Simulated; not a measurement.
trans-Ru(SiCl3)2(CO)4 (Si₂RuC₄Cl₆O₄): single points at one geometry.

```yaml
crystal:
  periodic: [false, false, false]
  atoms:
    - {symbol: Ru, position_ang: [0.001230, 0.000294, -0.000006]}
    - {symbol: Si, position_ang: [-0.006506, 0.002194, 2.455971]}
    - {symbol: Cl, position_ang: [0.409846, 1.853987, 3.308347]}
    - {symbol: Cl, position_ang: [-1.817020, -0.608609, 3.280998]}
    - {symbol: Cl, position_ang: [1.424786, -1.304517, 3.222147]}
    - {symbol: Si, position_ang: [0.005138, -0.002244, -2.456047]}
    - {symbol: Cl, position_ang: [1.818077, 0.591203, -3.288113]}
    - {symbol: Cl, position_ang: [-0.430372, -1.851658, -3.303766]}
    - {symbol: Cl, position_ang: [-1.417700, 1.315437, -3.219866]}
    - {symbol: C, position_ang: [1.947859, -0.012414, 0.040794]}
    - {symbol: O, position_ang: [3.087761, -0.020217, 0.064440]}
    - {symbol: C, position_ang: [-1.945494, 0.013750, -0.041537]}
    - {symbol: O, position_ang: [-3.085366, 0.021618, -0.066025]}
    - {symbol: C, position_ang: [0.012790, 1.946436, -0.052341]}
    - {symbol: O, position_ang: [0.019215, 3.086233, -0.083140]}
    - {symbol: C, position_ang: [-0.009524, -1.945864, 0.053236]}
    - {symbol: O, position_ang: [-0.014720, -3.085639, 0.084908]}
basis:
  gaussian: {orbitals: def2-SVP, initial_orbitals: start.molden}
hamiltonian: {xc: {name: LC-wPBE, parameters: {omega: 0.1/bohr}}}
scf: {omitted_lower_state_checks: [starts]}
output: {orbitals: {seedname: orbitals}}
```

The file start.molden holds the orbitals of an earlier run on this structure, at another level or in another basis.

```sh
$ dft run in.yaml --threads 2 --pin off --events-out ev --progress --plain --max-ram 32768MiB --backend cuda --devices 0, --max-vram 18GiB
```

Output, abridged:

```
Functional definition: LC-wPBE
3065 factors; their error is unknown
174 factors; integrals over basis functions are off by at most 1.9e-7 eV
mean field evaluation 1: about -105741.5171 eV, gradient 1.9e1 eV
mean field evaluation 2: about -105742.1993 eV, gradient 6.3e-1 eV
mean field evaluation 4: about -105742.0266 eV, gradient 1.2e-1 eV
mean field -105742.02665411 eV, -3885.9478050184 hartree, gradient 3.7e-5 eV, S^2 0.000000; 0 other end points of the search recorded, 0 dependent functions left out
reference -105742.02665430 eV, -3885.9478050256 hartree; 101, 101 occupied and 186, 186 virtual orbitals, 3065 factors
Total energy: -105742.02665430 eV, -3885.9478050256 hartree
Checks for a lower state left out: starts
```

Hardware: 2 threads of AMD EPYC 7R13 on a shared host and a share (18 GiB) of an NVIDIA H100 80GB HBM3. Wall time 6.5 s, peak host memory 1 GiB.

First input, but with `hamiltonian: {xc: {name: LC-wPBE, parameters: {omega: 0.15/bohr}}}` (abridged; 10 s):

```
Functional definition: LC-wPBE
mean field -105743.34761815 eV, -3885.9963495516 hartree, gradient 1.9e-5 eV, S^2 0.000000
Total energy: -105743.34761823 eV, -3885.9963495547 hartree
Checks for a lower state left out: starts
```

The first input with `gaussian: {orbitals: def2-TZVP, fitting: {mean_field: def2-universal-jkfit}, initial_orbitals: start.molden}`, `hamiltonian: {xc: {name: B3LYP}, dispersion: d4}`, `output: {forces: true, orbitals: {seedname: orbitals}}` (abridged; 16 s):

```
Functional definition: B3LYP
mean field -105834.11038254 eV, -3889.3318196217 hartree, gradient 2.4e-5 eV, S^2 0.000000
Total energy: -105836.13686253 eV, -3889.4062913878 hartree
Atom 0 force    -0.000688     0.007059     0.000370 eV/Å
Atom 1 force     0.007235    -0.012362     0.288076 eV/Å
Atom 2 force    -0.025212    -0.122910    -0.039549 eV/Å
Atom 3 force     0.113482     0.036289    -0.028164 eV/Å
Atom 4 force    -0.076529     0.070835    -0.001300 eV/Å
Atom 5 force    -0.009458     0.011916    -0.287877 eV/Å
Atom 6 force    -0.114387    -0.035069     0.031510 eV/Å
Atom 7 force     0.025841     0.119827     0.035930 eV/Å
Atom 8 force     0.078846    -0.072519     0.002330 eV/Å
Atom 9 force     1.487848    -0.005303     0.033210 eV/Å
Atom 10 force    -1.215198     0.009536    -0.018568 eV/Å
Atom 11 force    -1.487746     0.000122    -0.035324 eV/Å
Atom 12 force     1.215439    -0.007740     0.019667 eV/Å
Atom 13 force     0.014906     1.489061    -0.044098 eV/Å
Atom 14 force    -0.005917    -1.215287     0.024324 eV/Å
Atom 15 force    -0.012366    -1.487888     0.044617 eV/Å
Atom 16 force     0.003904     1.214433    -0.025154 eV/Å
Dipole moment:     0.001715     0.000867     0.000129 e Å
Checks for a lower state left out: starts
```

The first input with `gaussian: {orbitals: def2-TZVP, fitting: {mean_field: def2-universal-jkfit}, initial_orbitals: start.molden}`, `hamiltonian: {xc: lda}` (abridged; 8 s):

```
Functional definition: SPW92
mean field -105428.17840939 eV, -3874.4140947592 hartree, gradient 2.5e-5 eV, S^2 0.000000
Total energy: -105428.17847314 eV, -3874.4140971021 hartree
Checks for a lower state left out: starts
```

The first input with `hamiltonian: {xc: {name: LC-wPBE, parameters: {omega: 0.3/bohr}}}` (abridged; 9 s):

```
Functional definition: LC-wPBE
mean field -105747.58969084 eV, -3886.1522428478 hartree, gradient 1.9e-5 eV, S^2 0.000000
Total energy: -105747.58969086 eV, -3886.1522428485 hartree
Checks for a lower state left out: starts
```

As the first input, with `gaussian: {orbitals: def2-TZVP, fitting: {mean_field: def2-universal-jkfit}, initial_orbitals: start.molden}`, `hamiltonian: {xc: pbe0, dispersion: d4}` (abridged; 13 s):

```
Functional definition: PBE0
mean field -105785.68261391 eV, -3887.5521319503 hartree, gradient 1.6e-5 eV, S^2 0.000000
Total energy: -105786.80415191 eV, -3887.5933477113 hartree
Checks for a lower state left out: starts
```

As the first input, with `hamiltonian: {xc: pbe, dispersion: d4}` (abridged; 6 s):

```
Functional definition: PBE
mean field -105733.76653188 eV, -3885.6442511256 hartree, gradient 3.2e-5 eV, S^2 0.000000
Total energy: -105735.02518318 eV, -3885.6905057078 hartree
Checks for a lower state left out: starts
```

Geometry: r2SCAN-D4/def2-SVP.

In the def2 sets Ru takes a core potential; there is no spin–orbit coupling. B3LYP takes the VWN-RPA correlation. Single mean-field runs in def2-TZVP are fitted with def2-universal-jkfit.
